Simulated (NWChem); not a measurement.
System: C2H6BN; SMILES of its parts B.CC#N

Here is an NWChem input.

```
start job
memory heap 200 mb stack 900 mb global 1100 mb
geometry units angstroms noautosym nocenter noautoz
  B      1.927880     0.131022     0.887045
  H      2.391714    -1.010945     0.864996
  H      2.581824     0.915008     0.196048
  H      1.762877     0.545860     2.035982
  C     -1.819027    -0.123375    -0.836927
  C     -0.505009    -0.027172    -0.231239
  N      0.552194     0.044447     0.255928
  H     -2.131616    -1.184678    -0.910742
  H     -1.808240     0.312985    -1.856257
  H     -2.566718     0.423009    -0.227228
end
basis spherical
  B library 6-31+g*
  H library 6-31+g*
  C library 6-31+g*
  N library 6-31+g*
end
dft
  xc xpbe96 cpbe96
  iterations 150
end
tddft
  nroots 6
  notriplet
end
task tddft energy
```

Excerpt of the output:

```
             Northwest Computational Chemistry Package (NWChem) 7.3.0
             --------------------------------------------------------

                             Geometry "geometry" -> ""
                             -------------------------

 Output coordinates in angstroms (scale by  1.889725989 to convert to a.u.)

  No.       Tag          Charge          X              Y              Z
 ---- ---------------- ---------- -------------- -------------- --------------
    1 B                    5.0000     1.92788000     0.13102200     0.88704500
    2 H                    1.0000     2.39171400    -1.01094500     0.86499600
    3 H                    1.0000     2.58182400     0.91500800     0.19604800
    4 H                    1.0000     1.76287700     0.54586000     2.03598200
    5 C                    6.0000    -1.81902700    -0.12337500    -0.83692700
    6 C                    6.0000    -0.50500900    -0.02717200    -0.23123900
    7 N                    7.0000     0.55219400     0.04444700     0.25592800
    8 H                    1.0000    -2.13161600    -1.18467800    -0.91074200
    9 H                    1.0000    -1.80824000     0.31298500    -1.85625700
   10 H                    1.0000    -2.56671800     0.42300900    -0.22722800

 Effective nuclear repulsion energy (a.u.)     100.0233215160

  pbe96 is a nonlocal functional; adding pw91lda local functional.

                                 NWChem DFT Module
                                 -----------------

 Summary of "ao basis" -> "ao basis" (spherical)
 ------------------------------------------------------------------------------
       Tag                 Description            Shells   Functions and Types
 ---------------- ------------------------------  ------  ---------------------
 B                          6-31+g*                  8       18   4s3p1d
 H                          6-31+g*                  2        2   2s
 C                          6-31+g*                  8       18   4s3p1d
 N                          6-31+g*                  8       18   4s3p1d

            General Information
            -------------------
          SCF calculation type: DFT
          Wavefunction type:  closed shell.
          No. of atoms     :    10
          No. of electrons :    30
           Alpha electrons :    15
            Beta electrons :    15
          Charge           :     0
          Spin multiplicity:     1
          Use of symmetry is: off; symmetry adaption is: off
          Maximum number of iterations: 150
          AO basis - number of functions:    84
                     number of shells:    44
          Convergence on energy requested:  1.00D-06
          Convergence on density requested:  1.00D-05
          Convergence on gradient requested:  5.00D-04

              XC Information
              --------------
          PerdewBurkeErnzerhof Exchange Functional  1.000
            Perdew 1991 LDA Correlation Functional  1.000 local
           PerdewBurkeErnz. Correlation Functional  1.000 non-local

             Grid Information
             ----------------
          Grid used for XC integration:  medium
          Radial quadrature: Mura-Knowles
          Angular quadrature: Lebedev.
          Tag              B.-S. Rad. Rad. Pts. Rad. Cut. Ang. Pts.
          ---              ---------- --------- --------- ---------
          B                   0.85       49          14.0       434
          H                   0.35       45          14.0       434
          C                   0.70       49          15.0       434
          N                   0.65       49          11.0       434
          Grid pruning is: on
          Number of quadrature shells:   466
          Spatial weights used:  Erf1

      Superposition of Atomic Density Guess
      -------------------------------------

 Sum of atomic energies:        -157.14191874

      Non-variational initial energy
      ------------------------------

 Total energy =    -159.355654
 1-e energy   =    -407.311811
 2-e energy   =     147.932835
 HOMO         =      -0.346241
 LUMO         =       0.028113

   convergence    iter        energy       DeltaE   RMS-Dens  Diis-err
 ---------------- ----- ----------------- --------- --------- ---------
 d= 0,ls=0.0,diis     1   -159.0688605206 -2.59D+02  3.34D-02  7.31D-01
 d= 0,ls=0.0,diis     2   -158.4562916638  6.13D-01  2.15D-02  5.07D+00
 d= 0,ls=0.0,diis     3   -159.1734036082 -7.17D-01  3.12D-03  3.79D-02
 d= 0,ls=0.0,diis     4   -159.1763527036 -2.95D-03  1.19D-03  1.21D-02
 d= 0,ls=0.0,diis     5   -159.1778982564 -1.55D-03  4.41D-04  9.59D-04
  Resetting Diis
 d= 0,ls=0.0,diis     6   -159.1780177452 -1.19D-04  1.21D-04  1.34D-04
 d= 0,ls=0.0,diis     7   -159.1780345520 -1.68D-05  6.11D-05  4.46D-06
 d= 0,ls=0.0,diis     8   -159.1780335144  1.04D-06  4.02D-05  1.10D-05
 d= 0,ls=0.0,diis     9   -159.1780350920 -1.58D-06  9.13D-06  1.28D-06
 d= 0,ls=0.0,diis    10   -159.1780352229 -1.31D-07  3.04D-06  1.38D-07

         Total DFT energy =     -159.178035222852
      One electron energy =     -410.257723648626
           Coulomb energy =      174.771927722286
    Exchange-Corr. energy =      -23.715560812467
 Nuclear repulsion energy =      100.023321515955

 Numeric. integr. density =       30.000003447125

                       DFT Final Molecular Orbital Analysis
                       ------------------------------------

 Vector   13  Occ=2.000000D+00  E=-3.350814D-01
              MO Center=  2.1D+00,  1.4D-01,  9.5D-01, r^2= 1.8D+00
   Bfn.  Coefficient  Atom+Function         Bfn.  Coefficient  Atom+Function
  ----- ------------  ---------------      ----- ------------  ---------------
    66      0.320646   7 N  s                 3     -0.237983   1 B  px
    52     -0.216554   6 C  s                63      0.211148   7 N  px
     2     -0.207106   1 B  s                48     -0.207441   6 C  s
    34      0.162884   5 C  s                19     -0.162011   2 H  s
    21     -0.162425   3 H  s                23     -0.162795   4 H  s

 Vector   14  Occ=2.000000D+00  E=-2.349549D-01
              MO Center=  1.8D+00,  3.1D-01,  5.7D-01, r^2= 2.8D+00
   Bfn.  Coefficient  Atom+Function         Bfn.  Coefficient  Atom+Function
  ----- ------------  ---------------      ----- ------------  ---------------
    22      0.278826   3 H  s                21      0.260984   3 H  s
     5     -0.254281   1 B  pz                4      0.238514   1 B  py
    47      0.159174   6 C  pz               46     -0.149161   6 C  py
    20     -0.142656   2 H  s                24     -0.136151   4 H  s
    19     -0.133333   2 H  s                23     -0.127579   4 H  s

 Vector   15  Occ=2.000000D+00  E=-2.349132D-01
              MO Center=  1.6D+00, -7.2D-02,  1.0D+00, r^2= 2.8D+00
   Bfn.  Coefficient  Atom+Function         Bfn.  Coefficient  Atom+Function
  ----- ------------  ---------------      ----- ------------  ---------------
     4      0.273126   1 B  py               24      0.243124   4 H  s
    20     -0.240047   2 H  s                23      0.227528   4 H  s
    19     -0.224463   2 H  s                 5      0.210895   1 B  pz
    46     -0.170787   6 C  py               47     -0.130947   6 C  pz
    50     -0.115054   6 C  py                3     -0.113419   1 B  px

[...]

                                NWChem TDDFT Module
                                -------------------

            General Information
            -------------------
           No. of orbitals :     168
            Alpha orbitals :      84
             Beta orbitals :      84
        Alpha frozen cores :       0
         Beta frozen cores :       0
     Alpha frozen virtuals :       0
      Beta frozen virtuals :       0
         Spin multiplicity :       1
    Number of AO functions :      84
        Use of symmetry is : off
      Symmetry adaption is : off
         Schwarz screening :  0.10D-07

              XC Information
              --------------
   PerdewBurkeErnzerhof Exchange Functional   1.00
     Perdew 1991 LDA Correlation Functional   1.00 local
    PerdewBurkeErnz. Correlation Functional   1.00 non-local

             TDDFT Information
             -----------------
          Calculation type : TDDFT
         Wavefunction type : Restricted singlets
          No. of electrons :      30
           Alpha electrons :      15
            Beta electrons :      15
              No. of roots :       6
          Max subspacesize :    5200
            Max iterations :     100
               Target root :       1
           Target symmetry : none
      Symmetry restriction : off
                 Algorithm : Optimal
        Davidson threshold :  0.10D-03

    6 smallest eigenvalue differences (eV)
--------------------------------------------------------
  No. Spin  Occ  Vir  Irrep   E(Occ)    E(Vir)   E(Diff)
--------------------------------------------------------
    1    1   15   16 a        -0.235    -0.056     4.877
    2    1   14   16 a        -0.235    -0.056     4.878
    3    1   15   17 a        -0.235    -0.056     4.878
    4    1   14   17 a        -0.235    -0.056     4.879
    5    1   15   18 a        -0.235    -0.037     5.399
    6    1   14   18 a        -0.235    -0.037     5.400
--------------------------------------------------------

  Entering Davidson iterations
  Restricted singlet excited states

  Iter   NTrls   NConv    DeltaV     DeltaE      Time
  ----  ------  ------  ---------  ---------  ---------
    1      6       0     0.32E+00   0.10+100        2.6
    2     12       0     0.18E+00   0.28E-01        2.6
    3     24       1     0.53E-01   0.13E-01        4.0
    4     34       1     0.17E-01   0.15E-02        3.6
    5     44       1     0.94E-02   0.13E-03        3.5
    6     54       1     0.50E-02   0.55E-04        3.5
    7     64       3     0.22E-02   0.15E-04        3.6
    8     70       5     0.11E-02   0.25E-05        2.6
    9     72       5     0.52E-03   0.49E-06        1.6
   10     74       5     0.23E-03   0.92E-07        1.6
   11     76       5     0.11E-03   0.14E-07        1.6
   12     78       6     0.50E-04   0.29E-08        1.6
  ----  ------  ------  ---------  ---------  ---------
  Convergence criterion met

  Ground state a        -159.178035222852 a.u.

  ----------------------------------------------------------------------------
  Root   1 singlet a              0.179265149 a.u.                4.8781 eV
  ----------------------------------------------------------------------------
     Transition Moments    X -0.00069   Y -0.00016   Z  0.00106
     Dipole Oscillator Strength                    0.0000001939
     Electric Quadrupole                           0.0000000000
     Magnetic Dipole                               0.0000000450
     Total Oscillator Strength                     0.0000002389

     Occ.   14  a   ---  Virt.   16  a   -0.40156 X
     Occ.   14  a   ---  Virt.   17  a   -0.57856 X
     Occ.   15  a   ---  Virt.   16  a   -0.58554 X
     Occ.   15  a   ---  Virt.   17  a    0.40144 X
  ----------------------------------------------------------------------------
  Root   2 singlet a              0.185988019 a.u.                5.0610 eV
  ----------------------------------------------------------------------------
     Transition Moments    X  0.08217   Y  0.06023   Z -0.19220
     Dipole Oscillator Strength                    0.0058673626
     Electric Quadrupole                           0.0000000869
     Magnetic Dipole                               0.0000000418
     Total Oscillator Strength                     0.0058674913

     Occ.   13  a   ---  Virt.   16  a    0.06006 X
     Occ.   14  a   ---  Virt.   16  a    0.28365 X
     Occ.   14  a   ---  Virt.   17  a   -0.64589 X
     Occ.   15  a   ---  Virt.   16  a    0.64114 X
     Occ.   15  a   ---  Virt.   17  a    0.28815 X
  ----------------------------------------------------------------------------
  Root   3 singlet a              0.186056081 a.u.                5.0628 eV
  ----------------------------------------------------------------------------
     Transition Moments    X  0.03338   Y -0.21102   Z -0.05060
     Dipole Oscillator Strength                    0.0059793546
     Electric Quadrupole                           0.0000000882
     Magnetic Dipole                               0.0000000392
     Total Oscillator Strength                     0.0059794820

     Occ.   13  a   ---  Virt.   17  a    0.06050 X
     Occ.   14  a   ---  Virt.   16  a   -0.64496 X
     Occ.   14  a   ---  Virt.   17  a   -0.28670 X
     Occ.   15  a   ---  Virt.   16  a    0.28530 X
     Occ.   15  a   ---  Virt.   17  a   -0.64218 X
  ----------------------------------------------------------------------------
  Root   4 singlet a              0.198517778 a.u.                5.4019 eV
  ----------------------------------------------------------------------------
     Transition Moments    X -0.01864   Y  0.09717   Z  0.05285
     Dipole Oscillator Strength                    0.0016651727
     Electric Quadrupole                           0.0000000040
     Magnetic Dipole                               0.0000000640
     Total Oscillator Strength                     0.0016652407

     Occ.   14  a   ---  Virt.   18  a   -0.16520 X
     Occ.   15  a   ---  Virt.   18  a   -0.98585 X
  ----------------------------------------------------------------------------
  Root   5 singlet a              0.198569222 a.u.                5.4033 eV
  ----------------------------------------------------------------------------
     Transition Moments    X  0.04143   Y  0.05506   Z -0.08128
     Dipole Oscillator Strength                    0.0015030816
     Electric Quadrupole                           0.0000000045
     Magnetic Dipole                               0.0000000618
     Total Oscillator Strength                     0.0015031480

     Occ.   14  a   ---  Virt.   18  a   -0.98576 X
     Occ.   15  a   ---  Virt.   18  a    0.16514 X
  ----------------------------------------------------------------------------
  Root   6 singlet a              0.223726808 a.u.                6.0879 eV
  ----------------------------------------------------------------------------
     Transition Moments    X  1.82498   Y  0.11687   Z  0.83747
     Dipole Oscillator Strength                    0.6034010756
     Electric Quadrupole                           0.0000001902
     Magnetic Dipole                               0.0000000002
     Total Oscillator Strength                     0.6034012660

     Occ.   11  a   ---  Virt.   17  a   -0.09622 X
     Occ.   12  a   ---  Virt.   16  a   -0.09656 X
     Occ.   13  a   ---  Virt.   18  a    0.05032 X
     Occ.   14  a   ---  Virt.   16  a    0.55732 X
     Occ.   14  a   ---  Virt.   16  a   -0.06151 Y
     Occ.   14  a   ---  Virt.   17  a   -0.38521 X
     Occ.   14  a   ---  Virt.   20  a   -0.05570 X
     Occ.   14  a   ---  Virt.   24  a   -0.13006 X
     Occ.   14  a   ---  Virt.   25  a   -0.05646 X
     Occ.   15  a   ---  Virt.   16  a   -0.38396 X
     Occ.   15  a   ---  Virt.   17  a   -0.55771 X
     Occ.   15  a   ---  Virt.   17  a    0.06152 Y
     Occ.   15  a   ---  Virt.   21  a   -0.05584 X
     Occ.   15  a   ---  Virt.   23  a    0.05921 X
     Occ.   15  a   ---  Virt.   24  a    0.06429 X
     Occ.   15  a   ---  Virt.   25  a   -0.11568 X

              Target root =      1
          Target symmetry = none
      Ground state energy =   -159.178035222852
        Excitation energy =      0.179265148923
     Excited state energy =   -158.998770073929

  stored tddft:energy   -158.99877007392865
```

Level: PBE/6-31+G* (spherical d), full TDDFT. Structure relaxed at the PBE-D3(BJ)/def2-SVP level.
